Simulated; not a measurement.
**A barrier at the coupled-cluster level**

Start structure (Si$_{2}$NH$_{9}$OF$_{2}$, closed shell), relaxed at PBE0-D4/def2-TZVP:

```
atom    x (Å)    y (Å)    z (Å)
 Si1  -1.2825  -0.3208  -0.5037
 Si2   0.7315  -1.5013  -0.7703
  F3  -1.6153   0.2097   1.0021
  F4  -2.2318  -1.6494  -0.4308
  H5  -1.9892   0.3852  -1.5983
  H6   0.5852   1.4712   0.2712
  N7  -0.0730   1.5151  -0.5097
  H8   1.5322   0.0743   2.4158
  O9   0.9485   0.7722   2.1105
 H10   1.0802  -2.1706   0.5164
 H11   0.6069  -2.5531  -1.8145
 H12   1.8850  -0.6269  -1.1369
 H13   0.4437   1.6531  -1.3706
 H14  -0.6741   2.3199  -0.3692
 H15   0.0528   0.4214   2.1879
```

The step: Si₂H₄F₂ ([F][SiH]([F])[SiH3]) + H₂O + NH₃ → SiNH₃F₂ ([NH2][SiH]([F])[F]) + SiH₄ + H₂O; bonds formed: Si2–H8, H6–O9; dative contacts that become bonds: Si1–N7; bonds broken: Si1–Si2, H6–N7, H8–O9. Basis: def2-TZVPP and def2-QZVPP; cores frozen in the correlated methods. Extrapolation: Hartree–Fock as exp(−7.88 √X), correlation as X^−2.97. Energies below are by CCSD(T) at an estimated basis limit (MP2 extrapolated from triple and quadruple zeta, plus CCSD(T) − MP2 in triple zeta).

What are the electronic barrier and the energy of the step, from the start structure to the end structure? (An estimate is asked for; the value comes from the calculation.)

The calculation gives: Barrier 41.91 kcal/mol; step energy -14.39 kcal/mol (downhill); reverse barrier, their difference, 56.29 kcal/mol. Barrier and step energy count from the start structure, the reverse barrier from the end structure.

The saddle point: One imaginary mode of 1120i cm⁻¹.
```csv
pair,start (Å),saddle (Å),end (Å)
Si1–N7,2.20,1.79,1.70
Si2–H8,3.64,2.03,1.48
H6–O9,2.00,1.20,0.97
Si1–Si2,2.35,3.01,4.49
H6–N7,1.02,1.30,2.07
H8–O9,0.96,1.11,2.96
```

Zero-point energy (harmonic, PBE0-D4): ZPE is 64.77 kcal/mol at the start and 60.53 kcal/mol at the saddle, so the barrier goes from 41.91 to 37.66 kcal/mol.

T1 diagnostic: at most 0.013.

Labels in which every atom is bracketed show which atoms are joined, not bond orders.

For scale, one of the runs: CCSD(T)/def2-TZVPP, 334 basis functions, launched by `dft run in.yaml --threads 4 --pin off --events-out ev --progress --plain --max-ram 46080MiB --backend cuda --devices 0, --max-vram 37GiB`. Time: 6 s of wall clock on 4 CPU threads of an AMD EPYC 7R13 and a share of one NVIDIA H100; the host was shared. Peak host memory: 0.87 GiB.
